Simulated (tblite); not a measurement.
Compound: C6H11NSi (charge +1 and doublet state).
Geometry (GFN2-xTB, Å), atoms numbered from 1 in this order:
```
atom  x, y, z in Å
C1    -2.9555    0.4643   -0.6502
N2    -1.6587   -0.0306   -0.2995
C3    -0.5132    0.2182   -0.9143
C4     0.5254   -0.4975   -0.2593
C5     1.9100   -0.5124   -0.6134
Si6    2.8579    0.9458    0.4156
C7    -0.1049   -1.1741    0.8290
C8    -1.4282   -0.8810    0.7714
H9    -2.8856    1.1282   -1.5090
H10   -3.3895    1.0079    0.1913
H11   -3.6218   -0.3663   -0.8929
H12   -0.4421    0.8457   -1.7821
H13    2.4202   -1.4198   -0.3060
H14    2.0953   -0.2769   -1.6565
H15    2.1946    2.1715   -0.0220
H16    4.2306    0.7803   -0.0440
H17    2.6093    0.6225    1.8165
H18    0.3834   -1.8123    1.5366
H19   -2.2372   -1.2043    1.3965
```

Structure optimised with GFN2-xTB, isolated species. This method treats the open shell by occupation alone, without spin polarisation.

Take the most abundant isotopes and a rigid rotor. The values belong to one conformer with, in the numbering `[CH3:1][N:2]1[CH:3]=[C:4]([CH2:5][SiH3:6])[CH:7][CH+:8]1`, C3–C4–C5–Si6 92°.

Task: Give the principal moments of inertia and the rotational constants in MHz.

Result: Ia = 122.11, Ib = 571.37, Ic = 614.58 u·Å²; 505379 MHz·u·Å²/I gives A = 4139, B = 884.5, C = 822.3 MHz.

Task: What kind of rotor is it?

Result: A near-prolate asymmetric top; Ray's κ = -0.963.

Task: What does the inertial defect say?

Result: Not planar: Δ = Ic − Ia − Ib = -78.90 u·Å². For a rigid frame Δ = −2 Σ m c², so Σ m c² = 39.45 u·Å² lies off the ab plane: 11.35 from hydrogen and 28.10 from heavier atoms. The atom farthest from that plane is 1.74 Å away.

Task: Give the other two planar moments, Paa and Pbb, and the rms extents of the mass along the axes.

Result: Paa = Σ m a² = (Ib + Ic − Ia)/2 = 531.92 and Pbb = Σ m b² = (Ia + Ic − Ib)/2 = 82.66 u·Å². With the mass M = 125.07 u, the rms extents √(P/M) along a, b and c are 2.06, 0.81, 0.56 Å.

Task: Where do the levels up to J = 2 lie, in cm⁻¹?

Result: Above 0(0,0):
J = 1: 1(0,1) 0.0569, 1(1,1) 0.1655, 1(1,0) 0.1676
J = 2: 2(0,2) 0.1708, 2(1,2) 0.2773, 2(1,1) 0.2835, 2(2,1) 0.6092, 2(2,0) 0.6092
Those of J = 1 are B + C, A + C and A + B.

Task: Estimate the classical rotational partition function at 25 K, 200 K and 298.15 K.

Result: Point group C1, symmetry number σ = 1; q = (√π/σ)·√((kT/h)³/(ABC)), k/h = 20836.6 MHz/K: 12100 at 25 K, 275000 at 200 K, 500000 at 298.15 K.

For this open shell read J as N, the rotation without spin; fine and hyperfine splittings come on top. Its GFN2-xTB frequencies are all real (lowest 64 cm⁻¹). Zero-point vibration and centrifugal distortion are left out.

Hardware: an Arm Neoverse V2 with one thread, shared host with 96 logical CPUs at a one-minute load of 33. Cost: 1.2 s of wall time. These figures are those of the optimisation.

All values are computed, not measured.
